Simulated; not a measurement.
Coupled-cluster diagnostics for Mg2S2⁺.

Geometry of the doublet (PBE0-D4/def2-TZVP):

```xyz
4

Mg    1.517   -0.576    2.151
Mg   -2.067    0.185   -1.718
S     0.080   -0.417   -1.016
S     0.470    0.807    0.584
```

Correlated methods freeze 12 core orbitals; core or outer-core shells of Mg are correlated, in sets that lack core-valence functions. Another isomer (doublet) lies 0.98 eV lower at PBE0-D4/def2-TZVP; other spin states weren't run for this one.

Estimate the CCSD(T) correlation energy, the shares of MP2 and (T), T1 and the reference's ⟨S²⟩ for: charge 1, doublet, own geometry in def2-TZVPP; and the rough time on 4 threads of Arm Neoverse V2 on a shared host.


```tsv
state	basis	correlation (eV)	MP2 share (%)	(T) share (%)	T1	⟨S²⟩ (pure)	wall time	remarks
charge 1, doublet, own geometry	def2-TZVPP	-20.192	90.8	3.5	0.050	1.74 (0.75)	70 s	large T1, spin-contaminated
```
Customary marks for T1 are 0.02 (closed shells), 0.045 (open shells) and about 0.05 (3d metals). T1 exceeds 0.02 in 1 of 1 rows and 0.045 in 1; the higher it lies, the less the single-reference result can be trusted.
